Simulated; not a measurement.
Reactions of `CB[SiH](O)[SiH3]`.

Gas-phase electronic energies from the program, PBE0-D4/def2-TZVP geometries. CCSD(T)/CBS is the MP2 limit (def2-TZVPP, def2-QZVPP) plus CCSD(T) − MP2 in def2-TZVPP, frozen cores. This one scheme is used for every species. DFT in def2-TZVPP. B3LYP here is the variant with VWN-RPA as its local correlation; programs differ in this. def2 core potentials past Kr. For Br, In, Se outer-core shells are correlated without core-valence functions, which leaves a few kJ/mol of doubt a bond. Scalar relativity is left out up to krypton. One conformer a species, not always the lowest. Close contacts that the SMILES don't draw, and that count in the energies: Cl···B 2.39 Å in `CBC(F)Cl`.

```
                                                                                               reaction  CCSD(T)/CBS(def2) (kJ/mol)
                                             `CB[SiH](O)[SiH3]` + `FCCl` → `CBC(F)Cl` + `O[SiH2][SiH3]`                         -30
                                                 `CB[SiH](O)[SiH3]` + `C=N` → `C=NBC` + `O[SiH2][SiH3]`                        -127
                                     `CB[SiH](O)[SiH3]` + `CC[SiH2]F` → `F[SiH2]CC[SiH3]` + `CB[SiH2]O`                          15
                                                  `CB[SiH](O)[SiH3]` + `BO` → `BO[SiH](O)[SiH3]` + `BC`                        -120
                             `CB[SiH](O)[SiH3]` + `[OH][InH][Br]` → `C[O][InH][Br]` + `B[SiH](O)[SiH3]`                           ?
                                      `CB[SiH](O)[SiH3]` + `CC=[Se]` → `CC(C)=[Se]` + `B[SiH](O)[SiH3]`                          27
                                         `CB[SiH](O)[SiH3]` + `O=C(O)O` → `CBOC(=O)O` + `O[SiH2][SiH3]`                           ?
`CB[SiH](O)[SiH3]` + `[OH][Al]([O][SiH3])[O][SiH3]` → `[SiH3][O][Al]([O][SiH3])[O][SiH3]` + `CB[SiH2]O`                        -106
                                                    `CB[SiH](O)[SiH3]` + BH₃ → `B[SiH](O)[SiH3]` + `BC`                          -3
                                           `CB[SiH](O)[SiH3]` + `CC(N)N` → `CC(N)N[SiH3]` + `CB[SiH2]O`                           ?
```

Task: Fill in the missing values. (An estimate is asked.)

Result: the program gave: `CB[SiH](O)[SiH3]` + `[OH][InH][Br]` → `C[O][InH][Br]` + `B[SiH](O)[SiH3]`: +103.3 kJ/mol; `CB[SiH](O)[SiH3]` + `O=C(O)O` → `CBOC(=O)O` + `O[SiH2][SiH3]`: -134.9 kJ/mol; `CB[SiH](O)[SiH3]` + `CC(N)N` → `CC(N)N[SiH3]` + `CB[SiH2]O`: -42.9 kJ/mol.

Largest T1 diagnostic: 0.016, for `CC(C)=[Se]`.

Wall-clock times of runs on species here (4 to 16 atoms): PBE0-D4/def2-TZVPP single point (24 runs), 0.45 to 6.5 s each on 2 to 8 threads, plus one NVIDIA H100 GPU for one of the runs; CCSD(T)/def2-QZVPP single point (6 runs), 4.6 to 43 s each on 2 to 4 threads, plus one NVIDIA H100 GPU for 2 of the runs; PBE0-D4/def2-TZVP relaxation (23 runs), 2 s to 2 min each on 2 to 8 threads, plus one NVIDIA H100 GPU for 2 of the runs; PBE0-D4/def2-TZVP vibrational analysis (18 runs), 3.5 s to 5 min each on 2 to 8 threads, plus one NVIDIA H100 GPU for 2 of the runs. They ran on various AMD EPYC, Arm Neoverse and Intel Xeon processors (where recorded). Some hosts and some GPUs were shared, so the times are rough. The program was a development build.
